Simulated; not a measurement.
Q: Rf, configuration [Rn] 5f14 6d2 7p2 (not the ground configuration). Calculated with a radial shooting solver on a logarithmic mesh with Libxc functionals: Dirac Kohn-Sham, PBE, spin-unpolarised, spherical densities, finite nucleus; open shells are shared between the two j in proportion to 2j + 1; Fermi nuclear charge, rms radius 5.95 fm (estimated from 0.836 A^(1/3) + 0.57 fm).

Spin-orbit splittings of the eigenvalues, e(l+1/2) - e(l-1/2), with zeta = 2 splitting/(2l+1) and mean radii in bohr:

| shell | occ. | splitting (eV) | zeta (eV) | <r> j=l-1/2 | <r> j=l+1/2 |
|---|---|---|---|---|---|
| 2p | 6 | 7192 | 4794 | 0.03662 | 0.04863 |
| 3p | 6 | 1709 | 1139 | 0.1130 | 0.1344 |
| 3d | 10 | ? | ? | 0.1151 | 0.1211 |
| 4p | 6 | 472.0 | 314.7 | 0.2575 | 0.2977 |
| 4d | 10 | 81.68 | 32.67 | 0.2903 | 0.3016 |
| 4f | 14 | 23.21 | 6.631 | 0.2826 | 0.2879 |
| 5p | 6 | 126.4 | 84.29 | 0.5391 | 0.6223 |
| 5d | 10 | 18.47 | 7.387 | 0.6731 | 0.7007 |
| 5f | 14 | 2.985 | 0.8527 | 0.9284 | 0.9584 |
| 6p | 6 | 20.45 | 13.63 | 1.260 | 1.533 |
| 6d | 2 | 1.041 | 0.4164 | 2.441 | 2.667 |
| 7p | 2 | 1.345 | 0.8968 | 4.079 | 5.055 |

Estimate the 3d splitting.

A: 317.5 eV (zeta = 127.0 eV).

Cost: the calculation behind this took 0.28 s (wall time) on one thread (processor not recorded).
